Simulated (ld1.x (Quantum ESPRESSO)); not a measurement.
## LDA (PZ) TM semilocal dataset for Pr (Z = 59), scalar-relativistic all-electron reference.

```json
{
 "Element": "Pr (Z = 59)",
 "Generator": "ld1.x (Quantum ESPRESSO) 7.5",
 "Type": "norm-conserving Troullier–Martins (semilocal form)",
 "Functional": "LDA (PZ)",
 "Relativity": "scalar-relativistic",
 "Frozen core": "[Xe]",
 "Valence charge": "5",
 "Reference configuration": "4f3 5d0 6s1 6p0 (charge +1)",
 "Partial waves": "6s (bound): rc 2.70 bohr; 6p (bound, empty): rc 4.10 bohr; 5d (bound, empty): rc 3.05 bohr; 4f (bound): rc 1.05 bohr",
 "Local potential": "the f channel",
 "Core correction": "none"
}
```

All-electron outer shells of the reference configuration (LDA (PZ), scalar-relativistic, ld1.x):

```tsv
shell	level (eV)	outermost node (bohr)	outermost maximum (bohr)
5s	-45.07	0.74	1.35
5p	-27.45	0.79	1.53
6s	-8.33	1.80	3.57
5d	-7.56	0.91	2.22
4f	-7.29	–	0.69
6p	-5.34	2.14	4.47
```

**Question.** Does the generator finish with these settings?

**Answer.** Yes, a potential is produced and its reference levels are reproduced.

**Question.** Estimate the cutoffs (Ry, on a coarse ladder) from which the occupation-weighted sum of valence levels, in a spherical-Bessel basis at the reference potential, stays within 10 and 1 mRy of its value at 400 Ry.

**Answer.** 260 Ry and 300 Ry.

**Question.** Which valence shell sets the plane-wave cutoff?

**Answer.** 4f: its level needs 300 Ry to come within 1 mRy, against 18 Ry for 6s.

**Question.** Tests: 4f3 5d0 6s2 6p0; 4f3 5d0 6s0 6p0; 4f2 5d0 6s0 6p0; 4f3 5d0 6s0 6p2; 4f3 5d0.5 6s1.5 6p0; 4f3 5d1 6s1 6p0; 4f4 5d0 6s0 6p0. Which has the largest error in its energy relative to the reference configuration, and how large is it?

**Answer.** 4f2 5d0 6s0 6p0, with -1051 meV (all-electron minus pseudo) on +32.72 eV.

The run behind this took 3.5 s of wall time on one thread (processor not recorded).
